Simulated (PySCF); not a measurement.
In(Me)(SH)2 (CH5InS2), SMILES [CH3][In]([SH])[SH].

Coordinates come from a B3LYP-D3(BJ)/def2-SVP optimisation. The structure was generated by enumeration; whether it is a known compound was not checked. The def2 effective core potentials stand for the cores of In; spin–orbit coupling is left out. One conformer was computed; it need not be the lowest.

Method: PySCF with B3LYP-D3(BJ)/def2-SVP.

Frequencies are harmonic and unscaled.

A small imaginary wavenumber (i) marks a very flat motion, where grid noise or a shallow saddle decides the sign.

| mode | ν (cm⁻¹) | IR (km/mol) | moving atoms (share of kinetic energy) |
|---|---|---|---|
| 1 | 22i | 0.0 | H 99 % |
| 2 | 85 | 6.6 | S 75 %, In 18 % |
| 3 | 94 | 4.6 | C 48 %, H 24 %, S 16 %, In 11 % |
| 4 | 100 | 2.8 | In 35 %, C 25 %, S 24 %, H 15 % |
| 5 | 187 | 29.5 | H 96 % |
| 6 | 239 | 2.7 | H 96 % |
| 7 | 321 | 12.1 | S 84 %, In 10 % |
| 8 | 346 | 46.3 | S 70 %, In 27 % |
| 9 | 493 | 19.6 | C 69 %, H 17 %, In 13 % |
| 10 | 628 | 4.5 | H 96 % |
| 11 | 666 | 5.1 | H 94 % |
| 12 | 707 | 17.9 | H 85 %, C 14 % |
| 13 | 738 | 55.9 | H 84 %, C 14 % |
| 14 | 1179 | 2.7 | H 83 %, C 17 % |
| 15 | 1430 | 0.5 | H 95 % |
| 16 | 1433 | 3.1 | H 95 % |
| 17 | 2665 | 3.1 | H 97 % |
| 18 | 2671 | 1.8 | H 97 % |
| 19 | 3048 | 5.9 | H 98 % |
| 20 | 3156 | 2.1 | H 90 %, C 10 % |
| 21 | 3166 | 1.2 | H 90 %, C 10 % |
